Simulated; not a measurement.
Wavefunction ladder for CH₆AsCl₂Ga (`[CH3][Ga-]([Cl])([Cl])[AsH3+]`)

```xyz
11

C     1.9288   -0.2554    0.4756
Ga    0.5219    0.7849   -0.3948
Cl   -0.1724    2.6495    0.4929
Cl    0.3331    0.7741   -2.5653
As   -1.7975   -0.4486   -0.0223
H     1.7433   -0.3284    1.5479
H     1.9874   -1.2559    0.0456
H     2.8878    0.2435    0.3235
H    -2.4076   -0.6408    1.3435
H    -2.9347    0.2957   -0.6657
H    -2.0901   -1.8186   -0.5808
```

Charge 0, multiplicity 1. Correlated methods include outer-core shells of As, Ga, which these sets cover unevenly. Scalar relativity is left out up to krypton. The geometry is a stationary point of PBE0-D4/def2-TZVP. Frozen core, restricted reference.

```json
{"basis": "def2-SVP", "HF (Eh)": "?", "MP2 corr.": "-0.87241", "CCSD corr.": "-0.91559", "(T)": "-0.02468", "CCSD(T) total": "?"}
{"basis": "def2-TZVPP", "HF (Eh)": "?", "MP2 corr.": "?", "CCSD corr.": "–", "(T)": "–", "CCSD(T) total": "–"}
{"basis": "def2-QZVPP", "HF (Eh)": "-5118.09147", "MP2 corr.": "?", "CCSD corr.": "–", "(T)": "–", "CCSD(T) total": "–"}
```

Problem. Fill in the withheld values. (Estimate.)

Solution. Computed: def2-SVP HF (Eh): -5117.09219; def2-SVP CCSD(T) total: -5118.03246; def2-TZVPP HF (Eh): -5117.97908; def2-TZVPP MP2 corr.: -1.07179; def2-QZVPP MP2 corr.: -1.65303.

Wall times of runs on this molecule (11 atoms): PBE0-D4/def2-SVP single point, 2.1 s; MP2/def2-TZVPP single point, 6.5 s; PBE0-D4/def2-QZVPP single point, 21 s; CCSD(T)/def2-SVP single point, 23 s; PBE0-D4/def2-TZVP relaxation, 3.8 min; PBE0-D4/def2-TZVP vibrational analysis, 5.6 min. They ran on 4 threads of Arm Neoverse V2. The hosts were shared, and the program was a development build.
